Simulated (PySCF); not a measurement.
CH5Si, doublet, geometry from GFN2-xTB; PySCF with SCAN/def2-SVP.

A correct input:

The PySCF input:
```python
from pyscf import gto, scf, dft

mol = gto.Mole()
mol.atom = '''
C 
Si 1 1.843387
H  1 1.075467 2 123.166386
H  1 1.076300 3 114.528116 2 -179.394676
H  2 1.470704 1 110.448755 3 -114.083875
H  2 1.463158 5 109.388610 1 -120.474563
H  2 1.468798 6 109.906448 5 117.881812
'''
mol.basis = 'def2-svp'
mol.charge = 0
mol.spin = 1
mol.verbose = 5
mol.build()

mf = dft.UKS(mol)
mf.xc = 'scan'
mf.kernel()
mf.analyze()
```

It converges to -330.40899 Eh.

Edit:
```diff
 mf.xc = 'scan'
-mf.kernel()
-mf.analyze()
+mf.kernel
+print('E =', mf.e_tot)
```

Task: Predict the outcome of the edited job.

Result: mf.kernel was named but not called. No SCF is run; the script ends without an error and prints an energy of 0.

Edit:
```diff
 mol.basis = 'def2-svp'
-mol.charge = 0
+mol.charge = 1
 mol.spin = 1
```

Task: What does the program do after this edit?

Result: The charge was typed as 1. The program stops before any SCF cycle: `RuntimeError: Electron number 24 and spin 1 are not consistent`.

Edit:
```diff
 mol.charge = 0
-mol.spin = 1
+mol.spin = 2
 mol.build()
```

Task: What happens when this is run?

Result: spin was given the multiplicity 2S+1, but PySCF reads 2S. The program stops before any SCF cycle: `RuntimeError: Electron number 25 and spin 2 are not consistent`.

Edit:
```diff
-mf = dft.UKS(mol)
+mf = dft.RKS(mol)
 mf.xc = 'scan'
```

Task: What happens when this is run?

Result: A restricted method was typed for an open shell. The run ends without an error, but with the result of another method (restricted open-shell): -330.40663 Eh against -330.40899 Eh for the correct input (1.48 kcal/mol).
